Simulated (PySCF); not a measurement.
PySCF input for C₃H₇, SMILES [CH2]CC, multiplicity 2, ωB97X/def2-TZVPD. Coordinates come from a B3LYP-D3(BJ)/def2-TZVP optimisation. The isomer is the one that the SMILES or the coordinates give; other isomers of the formula were not compared.

```python
import numpy as np
from pyscf import gto, scf, dft, lo
from pyscf.data import radii
from pyscf.prop.polarizability import uks as pol

mol = gto.M(
    atom='''
    C     1.28844715    0.31782056    0.11534271
    C     0.09289282   -0.43589528   -0.33879353
    C    -1.22330306    0.10639989    0.21872573
    H     2.28121418   -0.09924995    0.01483326
    H     1.20292762    1.34499191    0.44527902
    H     0.04255284   -0.42557130   -1.44017664
    H     0.20136332   -1.49516696   -0.07750873
    H    -1.23593001    0.05334060    1.30902440
    H    -2.07657886   -0.46010274   -0.15785338
    H    -1.36377052    1.15180737   -0.06524732
    ''',
    basis='def2-TZVPD',
    charge=0,
    spin=1,
    max_memory=1600,
    verbose=4,
)
mf = dft.UKS(mol, xc='wb97x').density_fit(auxbasis='def2-universal-jkfit')
mf.grids.level = 3
mf.conv_tol = 1e-10
mf.max_cycle = 100
mf.kernel()
fine, coarse = mf.grids, dft.Grids(mol).set(level=1).build(with_non0tab=True)
for _ in range(3):  # follow internal instabilities
    mf.grids = coarse
    mo, _, stable, _ = mf.stability(return_status=True, nroots=4)
    mf.grids = fine
    if stable:
        break
    mf.kernel(mf.make_rdm1(mo, mf.mo_occ))
mf.analyze()

# [left out here: the lines that compute and print the populations, bond orders and multipoles]
```

Log of the run:

```
[...]
spin_pop of  5 H 2px       0.00025
spin_pop of  5 H 2py       0.00007
spin_pop of  5 H 2pz       0.00002
spin_pop of  5 H 3px       0.00005
spin_pop of  5 H 3py       0.00005
spin_pop of  5 H 3pz       0.00008
spin_pop of  6 H 1s        0.02029
spin_pop of  6 H 2s        0.00011
spin_pop of  6 H 3s        0.00004
spin_pop of  6 H 2px       0.00011
spin_pop of  6 H 2py      -0.00001
spin_pop of  6 H 2pz       0.00003
spin_pop of  6 H 3px       0.00001
spin_pop of  6 H 3py       0.00008
spin_pop of  6 H 3pz       0.00007
spin_pop of  7 H 1s        0.00019
spin_pop of  7 H 2s        0.00013
spin_pop of  7 H 3s        0.00001
spin_pop of  7 H 2px       0.00006
spin_pop of  7 H 2py       0.00001
spin_pop of  7 H 2pz      -0.00000
spin_pop of  7 H 3px       0.00012
spin_pop of  7 H 3py       0.00001
spin_pop of  7 H 3pz       0.00007
spin_pop of  8 H 1s       -0.00032
spin_pop of  8 H 2s        0.00000
spin_pop of  8 H 3s       -0.00000
spin_pop of  8 H 2px       0.00001
spin_pop of  8 H 2py       0.00000
spin_pop of  8 H 2pz      -0.00000
spin_pop of  8 H 3px       0.00000
spin_pop of  8 H 3py       0.00000
spin_pop of  8 H 3pz       0.00000
spin_pop of  9 H 1s       -0.00025
spin_pop of  9 H 2s        0.00001
spin_pop of  9 H 3s        0.00000
spin_pop of  9 H 2px       0.00002
spin_pop of  9 H 2py      -0.00000
spin_pop of  9 H 2pz       0.00000
spin_pop of  9 H 3px       0.00001
spin_pop of  9 H 3py       0.00003
spin_pop of  9 H 3pz       0.00002
 [note: PySCF takes these spin densities on meta-Lowdin orbitals]
 ** Mulliken Spin Density (per atom)  **
spin density of  0 C =      1.01554
spin density of  1 C =     -0.04367
spin density of  2 C =      0.00901
spin density of  3 H =     -0.02673
spin density of  4 H =     -0.02663
spin density of  5 H =      0.05159
spin density of  6 H =      0.02073
spin density of  7 H =      0.00059
spin density of  8 H =     -0.00030
spin density of  9 H =     -0.00014
 ** Mulliken pop alpha/beta on meta-lowdin orthogonal AOs **
 ** Mulliken pop       alpha | beta **
pop of  0 C 1s        0.99995 | 0.99996
pop of  0 C 2s        0.55487 | 0.50879
pop of  0 C 3s        0.00105 | 0.00099
pop of  0 C 4s        0.00016 | 0.00011
pop of  0 C 5s        0.00005 | 0.00005
pop of  0 C 6s        0.00006 | 0.00004
pop of  0 C 2px       0.54960 | 0.52031
pop of  0 C 2py       0.60674 | 0.47717
pop of  0 C 2pz       0.90801 | 0.10431
pop of  0 C 3px       0.00127 | 0.00105
pop of  0 C 3py       0.00191 | 0.00093
pop of  0 C 3pz       0.00608 | 0.00029
pop of  0 C 4px       0.00015 | 0.00020
pop of  0 C 4py       0.00010 | 0.00011
pop of  0 C 4pz       0.00006 | 0.00004
pop of  0 C 3dxy      0.00062 | 0.00057
pop of  0 C 3dyz      0.00014 | 0.00047
pop of  0 C 3dz^2     0.00040 | 0.00102
pop of  0 C 3dxz      0.00024 | 0.00020
pop of  0 C 3dx2-y2    0.00055 | 0.00051
pop of  0 C 4dxy      0.00013 | 0.00013
pop of  0 C 4dyz      0.00011 | 0.00010
pop of  0 C 4dz^2     0.00015 | 0.00008
pop of  0 C 4dxz      0.00019 | 0.00007
pop of  0 C 4dx2-y2    0.00033 | 0.00033
pop of  0 C 5dxy      0.00012 | 0.00009
pop of  0 C 5dyz      0.00006 | 0.00002
pop of  0 C 5dz^2     0.00019 | 0.00004
pop of  0 C 5dxz      0.00025 | 0.00005
pop of  0 C 5dx2-y2    0.00010 | 0.00007
pop of  0 C 4f-3      0.00038 | 0.00027
pop of  0 C 4f-2      0.00003 | 0.00007
pop of  0 C 4f-1      0.00009 | 0.00008
pop of  0 C 4f+0      0.00011 | 0.00012
pop of  0 C 4f+1      0.00008 | 0.00019
pop of  0 C 4f+2      0.00010 | 0.00012
pop of  0 C 4f+3      0.00004 | 0.00004
pop of  1 C 1s        0.99996 | 0.99995
pop of  1 C 2s        0.48879 | 0.49576
pop of  1 C 3s        0.00095 | 0.00091
pop of  1 C 4s        0.00019 | 0.00018
pop of  1 C 5s        0.00016 | 0.00015
pop of  1 C 6s        0.00016 | 0.00015
pop of  1 C 2px       0.49527 | 0.51009
pop of  1 C 2py       0.53718 | 0.54798
pop of  1 C 2pz       0.53734 | 0.55253
pop of  1 C 3px       0.00089 | 0.00086
pop of  1 C 3py       0.00099 | 0.00086
pop of  1 C 3pz       0.00102 | 0.00060
pop of  1 C 4px       0.00014 | 0.00013
pop of  1 C 4py       0.00010 | 0.00010
pop of  1 C 4pz       0.00009 | 0.00007
pop of  1 C 3dxy      0.00060 | 0.00048
pop of  1 C 3dyz      0.00032 | 0.00017
pop of  1 C 3dz^2     0.00104 | 0.00053
pop of  1 C 3dxz      0.00095 | 0.00025
pop of  1 C 3dx2-y2    0.00048 | 0.00044
pop of  1 C 4dxy      0.00016 | 0.00013
pop of  1 C 4dyz      0.00009 | 0.00005
pop of  1 C 4dz^2     0.00018 | 0.00019
pop of  1 C 4dxz      0.00022 | 0.00007
pop of  1 C 4dx2-y2    0.00033 | 0.00030
pop of  1 C 5dxy      0.00017 | 0.00006
pop of  1 C 5dyz      0.00022 | 0.00003
pop of  1 C 5dz^2     0.00059 | 0.00006
pop of  1 C 5dxz      0.00070 | 0.00003
pop of  1 C 5dx2-y2    0.00014 | 0.00009
pop of  1 C 4f-3      0.00035 | 0.00032
pop of  1 C 4f-2      0.00002 | 0.00001
pop of  1 C 4f-1      0.00003 | 0.00002
pop of  1 C 4f+0      0.00048 | 0.00044
pop of  1 C 4f+1      0.00002 | 0.00002
pop of  1 C 4f+2      0.00003 | 0.00002
pop of  1 C 4f+3      0.00005 | 0.00004
pop of  2 C 1s        0.99995 | 0.99995
pop of  2 C 2s        0.51011 | 0.50802
pop of  2 C 3s        0.00089 | 0.00087
pop of  2 C 4s        0.00030 | 0.00026
pop of  2 C 5s        0.00006 | 0.00005
pop of  2 C 6s        0.00008 | 0.00007
pop of  2 C 2px       0.52981 | 0.52651
pop of  2 C 2py       0.55934 | 0.55717
pop of  2 C 2pz       0.55924 | 0.55879
pop of  2 C 3px       0.00079 | 0.00077
pop of  2 C 3py       0.00071 | 0.00069
pop of  2 C 3pz       0.00070 | 0.00067
pop of  2 C 4px       0.00014 | 0.00015
pop of  2 C 4py       0.00010 | 0.00007
pop of  2 C 4pz       0.00012 | 0.00006
pop of  2 C 3dxy      0.00038 | 0.00037
pop of  2 C 3dyz      0.00021 | 0.00019
pop of  2 C 3dz^2     0.00071 | 0.00063
pop of  2 C 3dxz      0.00032 | 0.00027
pop of  2 C 3dx2-y2    0.00052 | 0.00047
pop of  2 C 4dxy      0.00020 | 0.00018
pop of  2 C 4dyz      0.00008 | 0.00006
pop of  2 C 4dz^2     0.00025 | 0.00021
pop of  2 C 4dxz      0.00017 | 0.00008
pop of  2 C 4dx2-y2    0.00022 | 0.00017
pop of  2 C 5dxy      0.00011 | 0.00009
pop of  2 C 5dyz      0.00006 | 0.00003
pop of  2 C 5dz^2     0.00006 | 0.00004
pop of  2 C 5dxz      0.00021 | 0.00003
pop of  2 C 5dx2-y2    0.00005 | 0.00004
pop of  2 C 4f-3      0.00034 | 0.00034
pop of  2 C 4f-2      0.00002 | 0.00001
pop of  2 C 4f-1      0.00002 | 0.00002
pop of  2 C 4f+0      0.00053 | 0.00049
pop of  2 C 4f+1      0.00001 | 0.00001
pop of  2 C 4f+2      0.00002 | 0.00001
pop of  2 C 4f+3      0.00005 | 0.00004
pop of  3 H 1s        0.42303 | 0.45316
pop of  3 H 2s        0.00188 | 0.00186
pop of  3 H 3s        0.00122 | 0.00110
pop of  3 H 2px       0.00051 | 0.00049
pop of  3 H 2py       0.00039 | 0.00013
pop of  3 H 2pz       0.00184 | 0.00002
pop of  3 H 3px       0.00011 | 0.00010
pop of  3 H 3py       0.00041 | 0.00029
pop of  3 H 3pz       0.00111 | 0.00008
pop of  4 H 1s        0.42450 | 0.45475
pop of  4 H 2s        0.00171 | 0.00170
pop of  4 H 3s        0.00120 | 0.00109
pop of  4 H 2px       0.00015 | 0.00012
pop of  4 H 2py       0.00072 | 0.00048
pop of  4 H 2pz       0.00206 | 0.00007
pop of  4 H 3px       0.00039 | 0.00035
pop of  4 H 3py       0.00025 | 0.00009
pop of  4 H 3pz       0.00108 | 0.00006
pop of  5 H 1s        0.46651 | 0.41575
pop of  5 H 2s        0.00154 | 0.00136
pop of  5 H 3s        0.00110 | 0.00098
pop of  5 H 2px       0.00036 | 0.00011
pop of  5 H 2py       0.00016 | 0.00008
pop of  5 H 2pz       0.00049 | 0.00047
pop of  5 H 3px       0.00035 | 0.00030
pop of  5 H 3py       0.00034 | 0.00029
pop of  5 H 3pz       0.00011 | 0.00003
pop of  6 H 1s        0.45182 | 0.43153
pop of  6 H 2s        0.00160 | 0.00149
pop of  6 H 3s        0.00106 | 0.00102
pop of  6 H 2px       0.00020 | 0.00009
pop of  6 H 2py       0.00046 | 0.00048
pop of  6 H 2pz       0.00010 | 0.00007
pop of  6 H 3px       0.00032 | 0.00031
pop of  6 H 3py       0.00013 | 0.00005
pop of  6 H 3pz       0.00030 | 0.00023
pop of  7 H 1s        0.44228 | 0.44209
pop of  7 H 2s        0.00156 | 0.00143
pop of  7 H 3s        0.00104 | 0.00103
pop of  7 H 2px       0.00013 | 0.00007
pop of  7 H 2py       0.00006 | 0.00005
pop of  7 H 2pz       0.00049 | 0.00049
pop of  7 H 3px       0.00039 | 0.00028
pop of  7 H 3py       0.00025 | 0.00023
pop of  7 H 3pz       0.00010 | 0.00003
pop of  8 H 1s        0.44167 | 0.44199
pop of  8 H 2s        0.00151 | 0.00150
pop of  8 H 3s        0.00101 | 0.00101
pop of  8 H 2px       0.00036 | 0.00035
pop of  8 H 2py       0.00014 | 0.00014
pop of  8 H 2pz       0.00008 | 0.00009
pop of  8 H 3px       0.00010 | 0.00010
pop of  8 H 3py       0.00020 | 0.00020
pop of  8 H 3pz       0.00022 | 0.00022
pop of  9 H 1s        0.44337 | 0.44362
pop of  9 H 2s        0.00143 | 0.00141
pop of  9 H 3s        0.00101 | 0.00101
pop of  9 H 2px       0.00011 | 0.00009
pop of  9 H 2py       0.00043 | 0.00043
pop of  9 H 2pz       0.00008 | 0.00007
pop of  9 H 3px       0.00029 | 0.00027
pop of  9 H 3py       0.00009 | 0.00006
pop of  9 H 3pz       0.00024 | 0.00022
In total            13.00000 | 12.00000
 [note: PySCF takes these on meta-Lowdin orbitals]
 ** Mulliken atomic charges   ( Nelec_alpha | Nelec_beta ) **
charge of  0C =     -0.25347  (     3.63451      2.61896 )
charge of  1C =     -0.18451  (     3.07042      3.11409 )
charge of  2C =     -0.32478  (     3.16690      3.15788 )
charge of  3H =      0.11227  (     0.43050      0.45723 )
charge of  4H =      0.10923  (     0.43207      0.45870 )
charge of  5H =      0.10967  (     0.47096      0.41937 )
charge of  6H =      0.10875  (     0.45599      0.43526 )
charge of  7H =      0.10798  (     0.44631      0.44571 )
charge of  8H =      0.10909  (     0.44530      0.44560 )
charge of  9H =      0.10576  (     0.44705      0.44719 )
Dipole moment(X, Y, Z, Debye): -0.20057, -0.15919, -0.20541
Mulliken charges [-1.0471  0.1716 -1.1072  0.3144  0.3297  0.2297  0.2465  0.2786  0.2943
  0.2897] spin [ 6.472e-01  1.890e-02  7.540e-02  8.810e-02  9.640e-02  7.180e-02
  2.360e-02 -1.620e-02 -4.000e-04 -4.800e-03]
lowdin charges [-0.0015 -0.3562 -0.1384  0.0396  0.0453  0.1041  0.0997  0.0711  0.0662
  0.07  ] spin [ 7.340e-01  1.212e-01  9.000e-03  4.220e-02  4.400e-02  3.550e-02
  1.320e-02  1.100e-03 -2.000e-04 -1.000e-04]
meta_lowdin charges [-0.2535 -0.1845 -0.3248  0.1123  0.1092  0.1097  0.1088  0.108   0.1091
  0.1058] spin [ 1.0155e+00 -4.3700e-02  9.0000e-03 -2.6700e-02 -2.6600e-02  5.1600e-02
  2.0700e-02  6.0000e-04 -3.0000e-04 -1.0000e-04]
bond order C1-C2: Mayer 0.741, Wiberg (Lowdin) 1.526
bond order C1-C3: Mayer 0.232, Wiberg (Lowdin) 0.285
bond order C2-C3: Mayer 0.594, Wiberg (Lowdin) 1.367
bond order C1-H4: Mayer 0.915, Wiberg (Lowdin) 0.963
bond order C2-H4: Mayer -0.022, Wiberg (Lowdin) 0.183
bond order C1-H5: Mayer 0.876, Wiberg (Lowdin) 0.947
bond order C2-H5: Mayer -0.006, Wiberg (Lowdin) 0.179
bond order H4-H5: Mayer 0.003, Wiberg (Lowdin) 0.128
bond order C1-H6: Mayer 0.030, Wiberg (Lowdin) 0.175
bond order C2-H6: Mayer 0.950, Wiberg (Lowdin) 0.792
bond order C3-H6: Mayer -0.013, Wiberg (Lowdin) 0.151
bond order C1-H7: Mayer -0.006, Wiberg (Lowdin) 0.171
bond order C2-H7: Mayer 0.944, Wiberg (Lowdin) 0.801
bond order C3-H7: Mayer -0.011, Wiberg (Lowdin) 0.149
bond order C2-H8: Mayer -0.050, Wiberg (Lowdin) 0.162
bond order C3-H8: Mayer 1.010, Wiberg (Lowdin) 0.873
bond order C2-H9: Mayer -0.023, Wiberg (Lowdin) 0.162
bond order C3-H9: Mayer 0.958, Wiberg (Lowdin) 0.881
bond order H8-H9: Mayer 0.036, Wiberg (Lowdin) 0.112
bond order C2-H10: Mayer -0.043, Wiberg (Lowdin) 0.162
bond order C3-H10: Mayer 0.983, Wiberg (Lowdin) 0.870
bond order H8-H10: Mayer 0.040, Wiberg (Lowdin) 0.110
bond order H9-H10: Mayer 0.033, Wiberg (Lowdin) 0.112
dipole / D [-0.2006 -0.1592 -0.2054] traceless quadrupole (Buckingham) / D A [[-0.059  -0.2819 -0.0367]
 [-0.2819  0.8746  0.4275]
 [-0.0367  0.4275 -0.8156]]
ESP charges [-0.5257  0.3494 -0.4907  0.1556  0.1686 -0.0128 -0.0075  0.1292  0.1031
  0.1308]
Isotropic polarizability 39.6200135812
Polarizability anisotropy 6.3006439532
 [note: both in bohr^3; PySCF takes this anisotropy from the diagonal elements alone, so it depends on the axes and here lies below that of the full tensor]
```

The run converged. Mulliken and Löwdin populations, and the Mayer and Wiberg bond orders, depend strongly on the basis and are distorted by its diffuse functions: both C–C bonds are single bonds, and C1 and C3 are not bonded.
